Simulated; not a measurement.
Gas-phase reaction R1 → P1, each structure at its B3LYP-D3(BJ)/def2-TZVP stationary point, reached from a drawn start; harmonic modes at that level show minima.
R1, BH7O2Sn (SMILES B[O][SnH3].O) (charge 0, multiplicity 1):
```tsv
atom	x (Å)	y (Å)	z (Å)
O	0.6754	0.2009	0.1240
Sn	-1.2957	0.1269	0.5985
H	-1.6167	-1.4852	1.0211
H	-2.1179	0.7220	-0.7658
H	-1.4033	1.1971	1.9316
B	1.6319	0.9083	0.7417
H	1.3782	1.6048	1.6896
H	2.7531	0.8304	0.3216
O	-0.2294	-1.6248	-1.7062
H	0.4914	-1.1004	-1.3202
H	-0.2670	-1.3802	-2.6360
```
P1, BH7O2Sn (SMILES BO.[OH][SnH3]) (charge 0, multiplicity 1):
```xyz
11

Sn    -1.1015     0.8667     1.2709
H     -2.2483    -0.1191     0.4993
H     -0.7007     2.2856     0.4120
H     -1.4650     1.1918     2.9112
O      0.5316    -0.2996     1.2990
H      1.2099    -0.0172     1.9202
B      0.6404    -0.7101    -2.0565
H      0.8527    -1.0122    -3.1935
H     -0.2033     0.1060    -1.7820
O      1.3599    -1.2976    -1.0930
H      1.1240    -0.9943    -0.1879
```

P less R. No zero-point or thermal terms; no spin–orbit coupling. One arrangement of each flexible species, with no search for the lowest. No counterpoise correction.

Correlated levels freeze the cores. In cc and def2 sets filled d and f shells under p-block atoms count as core.

Run with an electronic-structure code (Gaussian basis) for Hartree–Fock, density functionals and correlated methods. No computed number here is a measurement. Elements past Kr take the def2 small-core potentials, without spin–orbit coupling.

Task: Predict the reaction energy from CCSD(T)/def2-SVPD.

Result: 0.4 kcal/mol

Task: What reaction energy does CCSD(T)/def2-TZVPPD give?

Result: 0.2 kcal/mol

Task: What is the computed reaction energy (wB97X-V/def2-TZVPPD)?

Result: -0.3 kcal/mol

The program is a first-principles code.
